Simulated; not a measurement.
Species: BiF$_{3}$, charge 0, multiplicity 3. SMILES of the parent species: [F][Bi]([F])[F]
Geometry from a B3LYP-D3(BJ)/def2-TZVP optimisation:
```xyz
4

Bi     0.0000     0.0000     0.0000
F     -1.7330    -1.1405     0.0555
F     -0.0535     1.9969     0.5625
F      1.7865    -0.8565    -0.6179
```
Charge 0, spin multiplicity 3.

Parts of the frozen-core correlation energy in def2-SVPD (hartree). Frozen orbitals: 12; correlated occupied orbitals by spin: 14 and 12; virtual: 75 and 77.

```json
[
 {"term": "reference (HF)", "value": "-511.57081"},
 {"term": "MP2 opposite-spin", "value": "-0.48869"},
 {"term": "MP2 same-spin", "value": "-0.19499"},
 {"term": "CCSD correlation", "value": "[?]"},
 {"term": "(T)", "value": "[?]"},
 {"term": "T1 diagnostic", "value": "0.025"},
 {"term": "largest doubles amplitude", "value": "[?]"},
 {"term": "<S^2> of the reference", "value": "2.090"}
]
```

Task: Some entries are withheld; supply them.

Result: 
- CCSD correlation, value: -0.69064
- (T), value: -0.02018
- largest doubles amplitude, value: 0.045
